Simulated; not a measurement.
Born–Oppenheimer molecular dynamics of Cl3H5OSiSn (11 atoms, charge 0, multiplicity 1). It starts at the highest image of a converged band. Of that band: Neighbouring images differ by up to 1.2 eV, so the band resolves the path poorly. A vibrational analysis at the climbing image gives one clearly imaginary mode, 1389i cm⁻¹: a first-order saddle point.

All numbers below come from an electronic-structure code, RKS B3LYP/def2-SVP.

```
ensemble                      : NVE (velocity Verlet)
time step                     : 0.5 fs
steps asked                   : 144
starting velocities drawn for : 300 K
seed                          : 6020
```

Frames 5 fs apart, positions in Å, forces in eV/Å.

Velocities at 0 fs (Å/ps):

```
Sn -0.18 -1.98 0.70
H -14.04 17.05 14.97
Cl 1.34 3.65 0.96
Cl 2.19 0.53 -2.57
Cl -2.49 1.72 -1.60
O 2.41 3.71 3.76
Si -1.53 -1.75 -1.75
H 4.51 -15.44 -33.30
H -1.29 -2.19 35.37
H -2.26 23.96 2.42
H 1.93 -8.80 0.19
```

```xyz
11
Properties=species:S:1:pos:R:3:forces:R:3 time_fs=0 energy_less_start_eV=0.000 T=300
Sn -0.146 0.121 -0.272 -0.01 -0.01 0.01
H -0.428 0.656 1.661 0.00 0.01 0.00
Cl 2.061 -0.491 0.298 -0.02 -0.01 0.00
Cl -0.354 2.304 -1.113 0.01 0.01 0.00
Cl -0.556 -1.298 -2.123 -0.01 0.01 -0.01
O -1.965 -0.467 0.679 0.04 0.00 0.00
Si -3.466 -1.213 0.364 -0.02 -0.01 -0.01
H -3.312 -2.691 0.336 0.01 0.00 0.00
H -4.370 -0.811 1.475 0.01 0.00 0.00
H -3.989 -0.720 -0.937 0.00 -0.01 0.01
H -1.300 0.177 1.527 -0.02 0.00 -0.01
11
Properties=species:S:1:pos:R:3:forces:R:3 time_fs=5 energy_less_start_eV=0.107 T=209
Sn -0.147 0.111 -0.269 -0.04 0.42 0.10
H -0.489 0.731 1.722 0.18 -0.24 -0.25
Cl 2.067 -0.473 0.303 -0.07 -0.04 0.01
Cl -0.343 2.306 -1.126 0.03 -0.18 0.06
Cl -0.568 -1.289 -2.131 0.00 -0.02 0.01
O -1.954 -0.451 0.697 -0.50 -0.65 -0.33
Si -3.474 -1.222 0.357 0.12 0.25 0.59
H -3.295 -2.724 0.178 -0.10 0.64 0.18
H -4.337 -0.848 1.592 0.48 -0.39 -0.89
H -3.999 -0.609 -0.907 -0.02 -0.15 0.26
H -1.298 0.150 1.541 -0.07 0.36 0.24
11
Properties=species:S:1:pos:R:3:forces:R:3 time_fs=10 energy_less_start_eV=0.105 T=210
Sn -0.148 0.102 -0.265 -0.42 0.46 0.06
H -0.513 0.755 1.735 0.12 -0.17 0.01
Cl 2.074 -0.455 0.308 -0.14 -0.03 0.04
Cl -0.331 2.307 -1.138 0.05 -0.33 0.16
Cl -0.581 -1.281 -2.139 0.03 -0.03 0.03
O -1.950 -0.443 0.710 -0.61 -0.84 -0.48
Si -3.480 -1.228 0.353 1.57 1.02 -0.54
H -3.296 -2.645 0.055 0.04 -0.50 0.03
H -4.224 -0.961 1.553 -0.68 0.00 0.75
H -4.018 -0.526 -0.830 -0.25 0.00 -0.10
H -1.304 0.203 1.602 0.29 0.44 0.03
11
Properties=species:S:1:pos:R:3:forces:R:3 time_fs=15 energy_less_start_eV=-0.049 T=342
Sn -0.150 0.094 -0.261 -1.14 0.03 -0.37
H -0.504 0.748 1.755 0.48 0.48 0.55
Cl 2.079 -0.437 0.313 -0.29 0.03 0.13
Cl -0.320 2.306 -1.149 0.08 -0.47 0.35
Cl -0.593 -1.272 -2.147 0.12 -0.02 0.02
O -1.956 -0.448 0.715 -0.49 -0.82 -0.89
Si -3.474 -1.226 0.347 1.16 0.80 0.07
H -3.293 -2.644 -0.055 -0.01 -0.04 0.08
H -4.229 -1.091 1.627 -0.06 -0.10 -0.14
H -4.091 -0.450 -0.763 -0.19 -0.11 0.04
H -1.242 0.356 1.680 0.35 0.22 0.18
11
Properties=species:S:1:pos:R:3:forces:R:3 time_fs=20 energy_less_start_eV=-0.285 T=545
Sn -0.154 0.086 -0.258 -1.71 -0.28 -0.59
H -0.379 0.842 1.892 0.00 0.28 0.34
Cl 2.082 -0.419 0.319 -0.42 0.08 0.20
Cl -0.308 2.302 -1.158 0.09 -0.55 0.48
Cl -0.604 -1.264 -2.154 0.19 -0.01 0.02
O -1.967 -0.464 0.708 0.58 -0.05 -0.64
Si -3.458 -1.217 0.340 0.15 -0.01 0.48
H -3.291 -2.653 -0.146 -0.04 0.59 0.19
H -4.256 -1.234 1.683 0.58 0.04 -0.94
H -4.204 -0.401 -0.687 0.12 -0.25 0.22
H -1.117 0.558 1.794 0.46 0.16 0.25
11
Properties=species:S:1:pos:R:3:forces:R:3 time_fs=25 energy_less_start_eV=-0.500 T=730
Sn -0.162 0.078 -0.256 -1.98 -0.39 -0.63
H -0.217 1.018 2.114 0.70 0.33 0.21
Cl 2.082 -0.400 0.327 -0.52 0.09 0.24
Cl -0.295 2.294 -1.164 0.07 -0.57 0.56
Cl -0.614 -1.256 -2.162 0.24 -0.02 0.01
O -1.969 -0.481 0.691 1.69 0.73 -0.28
Si -3.441 -1.208 0.337 0.39 0.25 -0.56
H -3.293 -2.559 -0.207 0.17 -0.42 -0.33
H -4.179 -1.370 1.571 -0.30 0.07 0.89
H -4.297 -0.399 -0.571 0.10 0.12 -0.15
H -0.914 0.787 1.966 -0.57 -0.20 0.04
11
Properties=species:S:1:pos:R:3:forces:R:3 time_fs=30 energy_less_start_eV=-0.626 T=838
Sn -0.174 0.068 -0.256 -1.67 -0.30 -0.71
H -0.004 1.236 2.366 -0.64 -0.21 -0.23
Cl 2.079 -0.381 0.336 -0.60 0.07 0.24
Cl -0.282 2.283 -1.165 0.04 -0.53 0.57
Cl -0.623 -1.248 -2.169 0.26 -0.05 -0.03
O -1.948 -0.488 0.670 1.72 0.93 -0.01
Si -3.421 -1.197 0.330 -0.24 -0.58 -0.05
H -3.261 -2.526 -0.328 0.10 0.07 -0.12
H -4.136 -1.490 1.607 0.19 0.18 0.16
H -4.362 -0.374 -0.479 0.22 0.20 -0.11
H -0.729 1.007 2.171 0.62 0.20 0.28
11
Properties=species:S:1:pos:R:3:forces:R:3 time_fs=35 energy_less_start_eV=-0.698 T=901
Sn -0.189 0.058 -0.256 -0.91 -0.12 -0.97
H 0.182 1.447 2.600 0.14 0.01 -0.03
Cl 2.071 -0.362 0.346 -0.67 0.05 0.23
Cl -0.268 2.268 -1.163 0.01 -0.42 0.55
Cl -0.629 -1.241 -2.177 0.28 -0.11 -0.12
O -1.902 -0.482 0.649 0.65 0.56 0.27
Si -3.401 -1.191 0.323 -0.10 -0.83 0.47
H -3.206 -2.481 -0.474 -0.11 0.56 0.32
H -4.060 -1.565 1.686 0.55 0.34 -0.87
H -4.374 -0.308 -0.412 0.36 0.01 0.10
H -0.521 1.236 2.411 -0.19 -0.04 0.03
11
Properties=species:S:1:pos:R:3:forces:R:3 time_fs=40 energy_less_start_eV=-0.759 T=953
Sn -0.205 0.048 -0.259 0.24 0.19 -1.35
H 0.374 1.654 2.822 0.50 0.11 0.06
Cl 2.060 -0.342 0.358 -0.70 0.02 0.22
Cl -0.255 2.249 -1.158 -0.02 -0.25 0.48
Cl -0.634 -1.234 -2.186 0.28 -0.20 -0.27
O -1.847 -0.467 0.632 -0.82 -0.04 0.76
Si -3.382 -1.191 0.318 1.51 0.91 -0.37
H -3.171 -2.335 -0.566 -0.07 -0.46 -0.22
H -3.879 -1.577 1.616 -0.37 -0.27 0.76
H -4.311 -0.232 -0.329 -0.01 0.13 -0.02
H -0.330 1.462 2.663 -0.54 -0.13 -0.07
11
Properties=species:S:1:pos:R:3:forces:R:3 time_fs=45 energy_less_start_eV=-0.718 T=917
Sn -0.221 0.038 -0.265 1.58 0.53 -1.81
H 0.587 1.858 3.035 -0.75 -0.20 -0.15
Cl 2.043 -0.322 0.372 -0.69 -0.02 0.21
Cl -0.241 2.230 -1.149 -0.05 -0.04 0.39
Cl -0.637 -1.228 -2.196 0.26 -0.28 -0.38
O -1.803 -0.453 0.627 -2.12 -0.61 1.32
Si -3.351 -1.184 0.312 1.57 0.78 0.17
H -3.157 -2.265 -0.688 -0.18 -0.14 0.14
H -3.758 -1.636 1.665 -0.24 -0.14 -0.10
H -4.244 -0.132 -0.245 -0.11 -0.06 0.07
H -0.170 1.685 2.923 0.73 0.18 0.14
11
Properties=species:S:1:pos:R:3:forces:R:3 time_fs=50 energy_less_start_eV=-0.703 T=905
Sn -0.234 0.030 -0.274 2.13 0.58 -1.89
H 0.763 2.047 3.234 0.26 0.02 -0.01
Cl 2.022 -0.302 0.387 -0.63 -0.07 0.22
Cl -0.228 2.210 -1.137 -0.09 0.19 0.28
Cl -0.638 -1.225 -2.209 0.23 -0.32 -0.40
O -1.790 -0.448 0.641 -2.00 -0.67 1.48
Si -3.307 -1.171 0.307 0.54 0.08 0.75
H -3.182 -2.228 -0.777 -0.14 0.32 0.54
H -3.697 -1.727 1.701 0.00 0.23 -1.06
H -4.199 -0.050 -0.146 -0.03 -0.33 0.09
H 0.022 1.919 3.196 -0.28 -0.04 0.00
11
Properties=species:S:1:pos:R:3:forces:R:3 time_fs=55 energy_less_start_eV=-0.803 T=991
Sn -0.243 0.022 -0.287 1.55 0.29 -1.38
H 0.947 2.234 3.430 0.40 0.03 -0.04
Cl 1.996 -0.282 0.404 -0.51 -0.14 0.24
Cl -0.216 2.191 -1.123 -0.13 0.45 0.17
Cl -0.638 -1.224 -2.224 0.19 -0.33 -0.35
O -1.805 -0.451 0.676 0.04 0.00 1.15
Si -3.259 -1.156 0.307 -0.60 0.57 -0.01
H -3.236 -2.141 -0.768 0.13 -0.33 -0.41
H -3.651 -1.787 1.544 -0.43 -0.47 0.72
H -4.168 -0.033 -0.031 -0.24 -0.04 -0.12
H 0.203 2.152 3.468 -0.40 -0.04 0.03
```

Of the whole run (72 fs, mean temperature of the second half 968 K): The conserved energy stayed within 0.08 meV per atom of its start (net change 0.05 meV per atom), so the integration is sound. The kinetic energy rose, since the run started high on the potential surface and went downhill. It ends in pieces (Cl3H3OSiSn + H2), so much of that is their flight and rotation, not heat. A run of 0.072 ps of so small a system gives no equilibrium averages. The orbitals stay closed-shell, which can raise the energy where a bond breaks towards radicals; this wasn't checked here.

Run time: 9.1 min on 4 threads of Intel(R) Xeon(R) Platinum 8259CL CPU @ 2.50GHz (Skylake/Cascade Lake) (shared host), peak memory 0.47 GiB.
